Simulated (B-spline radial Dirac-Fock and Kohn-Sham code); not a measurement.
## The Ho-like isoelectronic sequence (67 electrons), Z = 87 to 95

Calculated with a radial atomic solver, using Dirac-Fock ΔSCF + Breit + QED. Binding energies in eV, tabulated ground configurations ([Kr] 4d10 4f14 5s2 5p5 throughout). Correlation energy is missing from these numbers.

```tsv
ion	1s	2p3/2	4f7/2	5s	outermost level	NIST ionisation energy
Fr²⁰⁺	101602.8	15500.4	700.5	646.1	555.2 (5p)	560 ± 30
Ra²¹⁺	104418.5	15950.1	756.4	691.7	596.0 (5p)	600 ± 30
Ac²²⁺	107293.0	16407.1	814.0	738.8	638.1 (5p)	640 ± 30
Th²³⁺	110218.6	16871.4	873.3	787.4	681.4 (5p)	680 ± 30
Pa²⁴⁺	?	?	?	?	?	?
U²⁵⁺	116252.0	17821.9	997.2	889.1	772.0 (5p)	770 ± 40
Np²⁶⁺	119367.4	18308.1	1061.7	942.2	819.2 (5p)	810 ± 40
Pu²⁷⁺	122531.5	18801.7	1128.0	996.9	867.8 (5p)	850 ± 40
Am²⁸⁺	125767.1	19302.5	1195.9	1053.1	917.7 (5p)	900 ± 50
```

Question: Fill in the row of Pa²⁴⁺.

Answer: 1s 113210.8, 2p3/2 17343.0, 4f7/2 934.4, 5s 837.5, outermost 726.1 (5p), NIST 720 ± 40 eV.

NIST's values are for the lowest levels; a dash marks a value that is missing or belongs to another shell. Their kind here: theoretical. Where a p, d or f shell is open in either ion the computed value averages over both j values and all terms, while the table refers to the lowest levels; that difference holds spin-orbit splitting (largest in heavy or highly charged ions), term energies where several electrons share open shells, and correlation, and it can reach 10 % or more.
